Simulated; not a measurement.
A set of 12 reactions (ligand exchange), with CCSD(T)/CBS values in kJ/mol:

| reaction | ΔE |
| --- | --- |
| `C[O][In]([SH])[Cl]` + NH₃ → `C[O][In]([NH2])[SH]` + HCl | 107.5 |
| `OC(O)=C[SiH3]` + `[CH3][Sc]([NH2])[OH]` → `[CH3][Sc]([NH2])[O][SiH3]` + `C=C(O)O` | -99.4 |
| `Cl[SiH2][GeH2][Cl]` + `SS` → `SS[SiH2]Cl` + `[Cl][GeH3]` | -49.3 |
| `N[SiH](O)[SiH2]O` + H–F → `N[SiH](O)[SiH2]F` + H₂O | -37.3 |
| `C[Si]N([SiH3])[SiH3]` + H–F → `F[Si]N([SiH3])[SiH3]` + CH₄ | -190.2 |
| `N[SiH](O)[SiH2]O` + `N[SiH3]` → `N[SiH](O)N[SiH3]` + `O[SiH3]` | -96.6 |
| `N[SiH](O)[SiH2]O` + H–F → `N[SiH](F)[SiH2]O` + H₂O | -42.2 |
| `C[SiH](C)[TeH]` + `C[SiH2][NH][GeH3]` → `C[SiH2][N]([GeH3])[SiH](C)C` + H₂Te | -5.5 |
| `CB(Cl)/N=C\Cl` + CH₃NH₂ → `CNB(C)Cl` + `N=CCl` | -46.2 |
| `[SiH3][Si]1(P)CC1` + `CC(O)S` → `CC(O)SP` + `[SiH3][SiH]1CC1` | 2.6 |
| `C[SiH](C)[TeH]` + NH₃ → `C[SiH](N)[TeH]` + CH₄ | -53.9 |
| `[AlH2][NH]P[SiH3]` + `[NH2][GaH2]` → `[SiH3]P[NH][GaH2]` + `[NH2][AlH2]` | -1.8 |

Calculated with an electronic-structure code (gas phase, PBE0-D4/def2-TZVP geometries, no zero-point term in ΔE). CCSD(T)/CBS adds triple-zeta CCSD(T) − MP2 to the extrapolated MP2 energy (def2 sets, frozen cores). This one scheme is used for every species. DFT in def2-TZVPP. B3LYP here is the variant with VWN-RPA as its local correlation; programs differ in this. Elements past krypton have def2 core potentials. For Ga, Ge, In, Sc, Te outer-core shells are correlated without core-valence functions, which leaves a few kJ/mol of doubt a bond. Scalar relativity is left out up to krypton. One conformer a species, not always the lowest.

Problem. Give the mean, mean absolute and largest difference (level minus CCSD(T)/CBS, kJ/mol) for: r2SCAN-D4, B3LYP-D4, ωB97X-V, B2PLYP, PBE, r2SCAN, B3LYP, HF/def2-TZVPP, CCSD/def2-TZVPP, CCSD(T)/def2-TZVPP, HF/def2-QZVPP, SCS-MP2/def2-QZVPP, HF/CBS(def2), CCSD/CBS(def2). (Best estimate.)

Solution. Computed: 
```csv
level,mean,mean absolute,largest
r2SCAN-D4,0.7,4.0,-9.8
B3LYP-D4,-0.3,4.3,10.4
ωB97X-V,0.0,2.9,-9.6
B2PLYP,-0.9,4.2,-15.3
PBE,6.3,7.8,26.1
r2SCAN,0.8,4.7,-11.7
B3LYP,0.2,7.6,-20.5
HF/def2-TZVPP,-5.2,10.9,-28.1
CCSD/def2-TZVPP,-1.1,2.3,-6.4
CCSD(T)/def2-TZVPP,-0.5,1.8,-7.8
HF/def2-QZVPP,-6.0,11.6,-29.8
SCS-MP2/def2-QZVPP,-2.4,3.1,-8.8
HF/CBS(def2),-6.1,11.7,-30.0
CCSD/CBS(def2),-0.6,1.6,-3.4
```

The largest T1 diagnostic in the set is 0.015, for `C[O][In]([NH2])[SH]` (customary mark 0.02).

CCSD(T)/CBS is a level of theory with its own doubt, and the functionals carry their triple-zeta basis error, so these figures describe this set and don't rank the functionals.

Wall times of runs on species here (2 to 22 atoms): PBE0-D4/def2-TZVPP single point (40 runs), 0.15 to 8.5 s each on 2 to 4 threads, plus one NVIDIA H100 GPU for 2 of the runs; wB97X-V/def2-TZVPP single point (40 runs), 0.4 to 18 s each on 2 to 4 threads, plus one NVIDIA H100 GPU for 2 of the runs; MP2/def2-QZVPP single point (29 runs), 4.3 to 42 s each on 2 to 4 threads, plus one NVIDIA H100 GPU for 2 of the runs; PBE0-D4/def2-TZVP vibrational analysis (35 runs), 0.8 s to 6.7 min each on 2 to 4 threads, plus one NVIDIA H100 GPU for one of the runs. They ran on various AMD EPYC, Arm Neoverse and Intel Xeon processors (where recorded). Some hosts and some GPUs were shared, and the program was a development build.
